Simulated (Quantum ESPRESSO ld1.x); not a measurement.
ld1.x (Quantum ESPRESSO 7.5) input

```
 &input
    atom='Pa',
    iswitch=1,
    rel=1,
    lsd=1,
    dft='SLA-VWN',
    config='[Kr] 4d8',
    verbosity='high',
    prefix='ld1',
    max_out_wfc=37,
    file_charge='ld1.rho',
 /
```

Output:

```
     Program LD1 v.7.5 starts

     --------------------------- All-electron run ----------------------------

     scalar relativistic calculation

     atomic number is 91.00
     dft =SLA-VWN   lsd =1 sic =0 latt =0  beta=0.20 tr2=1.0E-14
     Exchange-correlation= SLA-VWN
                           (   1   2   0   0   0   0   0)
     mesh =2141 r(mesh) = 100.39782 a.u. xmin = -8.00 dx = 0.00800
     1 Ry =  13.60569312 eV, c = 137.03599908

     n l     nl                  e(Ry)          e(Ha)          e(eV)
     1 0     1S 1( 1.00)   -8467.085694048   -4233.542847024-115200.5695993
     2 0     2S 1( 1.00)   -1710.131783510    -855.065891755 -23267.5282463
     2 1     2P 1( 3.00)   -1452.975174594    -726.487587297 -19768.7343409
     3 0     3S 1( 1.00)    -549.875608503    -274.937804252  -7481.4387851
     3 1     3P 1( 3.00)    -477.975652014    -238.987826007  -6503.1900416
     4 0     4S 1( 1.00)    -242.657641811    -121.328820905  -3301.5254084
     4 1     4P 1( 3.00)    -216.845524581    -108.422762290  -2950.3336625
     3 2     3D 1( 5.00)    -415.839341671    -207.919670835  -5657.7824712
     4 2     4D 1( 5.00)    -192.383096080     -96.191548040  -2617.5053673
     1 0     1S 2( 1.00)   -8467.076005408   -4233.538002704-115200.4377787
     2 0     2S 2( 1.00)   -1709.930632827    -854.965316414 -23264.7914519
     2 1     2P 2( 3.00)   -1452.798260195    -726.399130098 -19766.3272978
     3 0     3S 2( 1.00)    -549.740671491    -274.870335745  -7479.6028735
     3 1     3P 2( 3.00)    -477.831333242    -238.915666621  -6501.2264846
     4 0     4S 2( 1.00)    -242.235096875    -121.117548438  -3295.7763917
     4 1     4P 2( 3.00)    -216.432243104    -108.216121552  -2944.7106816
     3 2     3D 2( 5.00)    -415.654848359    -207.827424179  -5655.2723119
     4 2     4D 2( 3.00)    -191.966799887     -95.983399943  -2611.8413691

     final scf error:  4.5E-15 reached in  21 iterations

     Etot =  -51417.465331 Ry,  -25708.732666 Ha, -699570.254456 eV
     Total magnetization:    2.00 Bohr mag.

     Ekin =   60753.360654 Ry,   30376.680327 Ha,  826591.581247 eV
     Encl = -122591.432530 Ry,  -61295.716265 Ha,-1667941.410518 eV
     Eh   =   11133.658572 Ry,    5566.829286 Ha,  151481.141871 eV
     Exc  =    -713.052027 Ry,    -356.526013 Ha,   -9701.567056 eV

     normalization and overlap integrals

     s(1S/1S) =  1.000000  <r> =   0.0139  <r2> =    0.0003  r(max) =   0.0083
     s(1S/2S) = -0.052714
     s(1S/3S) = -0.023225
     s(1S/4S) = -0.012714
     s(2S/2S) =  1.000000  <r> =   0.0582  <r2> =    0.0040  r(max) =   0.0491
     s(2S/3S) = -0.015266
     s(2S/4S) = -0.007923
     s(2P/2P) =  1.000000  <r> =   0.0541  <r2> =    0.0036  r(max) =   0.0418
     s(2P/3P) = -0.011560
     s(2P/4P) = -0.005839
     s(3S/3S) =  1.000000  <r> =   0.1492  <r2> =    0.0255  r(max) =   0.1388
     s(3S/4S) = -0.005914
     s(3P/3P) =  1.000000  <r> =   0.1528  <r2> =    0.0271  r(max) =   0.1410
     s(3P/4P) = -0.004984
     s(4S/4S) =  1.000000  <r> =   0.3046  <r2> =    0.1044  r(max) =   0.2968
     s(4P/4P) =  1.000000  <r> =   0.3203  <r2> =    0.1161  r(max) =   0.3138
     s(3D/3D) =  1.000000  <r> =   0.1386  <r2> =    0.0224  r(max) =   0.1145
     s(3D/4D) = -0.003761
     s(4D/4D) =  1.000000  <r> =   0.3198  <r2> =    0.1170  r(max) =   0.3089
     s(1S/1S) =  1.000000  <r> =   0.0139  <r2> =    0.0003  r(max) =   0.0083
     s(1S/2S) = -0.052717
     s(1S/3S) = -0.023226
     s(1S/4S) = -0.012712
     s(2S/2S) =  1.000000  <r> =   0.0582  <r2> =    0.0040  r(max) =   0.0491
     s(2S/3S) = -0.015267
     s(2S/4S) = -0.007922
     s(2P/2P) =  1.000000  <r> =   0.0541  <r2> =    0.0036  r(max) =   0.0418
     s(2P/3P) = -0.011561
     s(2P/4P) = -0.005836
     s(3S/3S) =  1.000000  <r> =   0.1492  <r2> =    0.0255  r(max) =   0.1388
     s(3S/4S) = -0.005913
     s(3P/3P) =  1.000000  <r> =   0.1528  <r2> =    0.0270  r(max) =   0.1410
     s(3P/4P) = -0.004982
     s(4S/4S) =  1.000000  <r> =   0.3047  <r2> =    0.1045  r(max) =   0.2968
     s(4P/4P) =  1.000000  <r> =   0.3203  <r2> =    0.1162  r(max) =   0.3138
     s(3D/3D) =  1.000000  <r> =   0.1386  <r2> =    0.0224  r(max) =   0.1145
     s(3D/4D) = -0.003759
     s(4D/4D) =  1.000000  <r> =   0.3199  <r2> =    0.1171  r(max) =   0.3089

     ------------------------ End of All-electron run ------------------------
```

Run on one thread of a shared host, so times are rough (Intel(R) Xeon(R) Processor @ 2.60GHz): 0.7 s of CPU time, 0.74 s wall, 21 iterations on 2141 mesh points.
